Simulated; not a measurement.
Compare A (`N[C]1(F)[CH2][GeH2]1`) with its isomer B (`C=N[CH](F)[GeH3]`).

Computed with an electronic-structure code on PBE0-D4/def2-TZVP structures; ΔE is electronic, products minus reactants. CBS: MP2 limit from def2 TZ/QZ plus the TZ coupled-cluster correction, frozen cores. DFT in def2-TZVPP. B3LYP here is the variant with VWN-RPA as its local correlation; programs differ in this. For Ge outer-core shells are correlated without core-valence functions, which leaves a few kJ/mol of doubt a bond. Scalar relativity is left out up to krypton. Each species was taken in one conformer, which may not be the lowest.

A:

Z-matrix (Å, degrees):
```
C
F 1 1.394
C 1 1.509 2 112.4
N 1 1.394 2 114.8 3 -136.0
Ge 1 1.955 2 117.6 3 75.6
H 3 1.084 1 116.7 2 -135.0
H 3 1.085 1 114.9 2 3.8
H 4 1.010 1 112.9 2 -60.6
H 4 1.015 1 112.4 2 65.0
H 5 1.523 1 119.0 2 152.5
H 5 1.523 1 119.2 2 -5.7
```

B:

Z-matrix (Å, degrees):
```
C
N 1 1.416
Ge 1 1.997 2 109.7
F 1 1.382 2 109.0 3 117.9
H 1 1.100 2 113.1 3 -123.6
C 2 1.261 1 119.2 3 90.9
H 3 1.532 1 108.9 2 54.2
H 3 1.538 1 107.3 2 -65.4
H 3 1.535 1 108.8 2 175.3
H 6 1.088 2 119.0 1 -177.6
H 6 1.098 2 123.7 1 2.3
```

Question: Which isomer does CCSD(T)/CBS put lower? Give the gap. (Estimate.)

Answer: Computed: A, by 1.9 kJ/mol.

Question: Give E(B) − E(A) in kJ/mol with B3LYP-D4, CCSD(T)/def2-TZVPP, ωB97M-V, CCSD/def2-TZVPP, PBE0-D4, HF/def2-TZVPP, PBE-D4. (Estimate.)

Answer: The calculation gave: B3LYP-D4 -14.7, CCSD(T)/def2-TZVPP -7.9, ωB97M-V 0.0, CCSD/def2-TZVPP -10.6, PBE0-D4 9.8, HF/def2-TZVPP -43.3, PBE-D4 6.5. The order is the other way round with B3LYP-D4, CCSD(T)/def2-TZVPP, CCSD/def2-TZVPP, HF/def2-TZVPP.

Largest T1 diagnostic: 0.012.

From PBE to PBE0 (25 % exact exchange), in def2-TZVPP and without D4, E(B) − E(A) moves by +3.5 kJ/mol. In def2-TZVPP, CCSD(T) changes the Hartree–Fock value by +35.4 kJ/mol (the triples alone add +2.7 kJ/mol) and MP2 changes it by +49.8 kJ/mol.

Wall-clock times of runs on species here (11 atoms): PBE-D4/def2-TZVPP single point (2 runs), 1.4 to 2.4 s each; PBE0-D4/def2-TZVPP single point (2 runs), 1.7 to 3 s each; B3LYP-D4/def2-TZVPP single point (2 runs), 2.7 to 4.5 s each; wB97M-V/def2-TZVPP single point (2 runs), 6 to 11 s each; PBE0-D4/def2-TZVP relaxation (2 runs), 29 to 31 s each; CCSD(T)/def2-TZVPP single point (2 runs), 64 s to 3.9 min each. They ran on 4 threads of Arm Neoverse V2 or Intel Xeon 6975P-C. The hosts were shared, and the program was a development build.
